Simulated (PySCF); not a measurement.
**Magnetic susceptibility: Cu(AsH3)(SeMe) (C[Se][Cu]<-[AsH3], CH6AsCuSe)**

Geometry:
```csv
atom,x (Å),y (Å),z (Å)
Cu1,0.291,-0.802,0.136
As2,0.318,-0.823,2.469
H3,1.054,0.162,3.298
H4,0.828,-1.980,3.242
H5,-0.910,-0.709,3.292
Se6,0.267,-0.820,-2.153
C7,-0.378,1.004,-2.516
H8,-1.372,1.123,-2.092
H9,-0.413,1.125,-3.595
H10,0.315,1.719,-2.080
```

Method used: PySCF, GIAO HCTH407/def2-SVP (def2-TZVP on Cu) magnetisability, rotational g tensor and spin-rotation constants, non-relativistic, gas phase. Geometry: GFN2-xTB.

The calculation is non-relativistic, which matters for the atoms heavier than Zn.

**Question.** What are the magnetisability and the molar susceptibility?

**Answer.** Isotropic -1581 × 10⁻³⁰ J/T², or -95.2 × 10⁻⁶ cm³/mol; principal values -1691, -1547, -1504 × 10⁻³⁰ J/T², anisotropy 170 × 10⁻³⁰ J/T² (root of half the summed squared differences of the principal values). The susceptibility is in cgs units.

**Question.** Split it along the inertial axes a, b, c into diamagnetic and paramagnetic parts about the centre of mass, with the quadrupole moment.

**Answer.** 
| axis | χ (10⁻⁶ cm³/mol) | diamagnetic (10⁻⁶ cm³/mol) | paramagnetic (10⁻⁶ cm³/mol) | summed x² of all electrons (Å²) | quadrupole Θ (D Å) |
| --- | --- | --- | --- | --- | --- |
| a | -94.6 | -255.7 | 161.1 | 467.4 | +5.15 |
| b | -100.4 | -2051.5 | 1951.1 | 44.1 | -0.58 |
| c | -90.6 | -2169.9 | 2079.3 | 16.2 | -4.57 |

Anisotropies 2χaa − χbb − χcc = +1.8 and 2χbb − χaa − χcc = -15.6 × 10⁻⁶ cm³/mol. Θ is traceless in Buckingham's convention.

**Question.** And the rotational g tensor?

**Answer.** 
| axis | rotational constant (GHz) | g | nuclear part | electronic part |
| --- | --- | --- | --- | --- |
| a | 8.9536 | -0.0304 | 0.6472 | -0.6776 |
| b | 0.5214 | +0.0005 | 0.4784 | -0.4779 |
| c | 0.4965 | -0.0013 | 0.4837 | -0.4850 |

Asymmetric top; isotopes 75As, 12C, 63Cu, 1H, 80Se; no vibrational averaging.

Cost: the PySCF run behind this (10 atoms in its input) took 65 s (wall time) on one thread of Intel Xeon Platinum 8488C, with a peak memory of 1.1 GiB. The host was shared, so the time is rough.
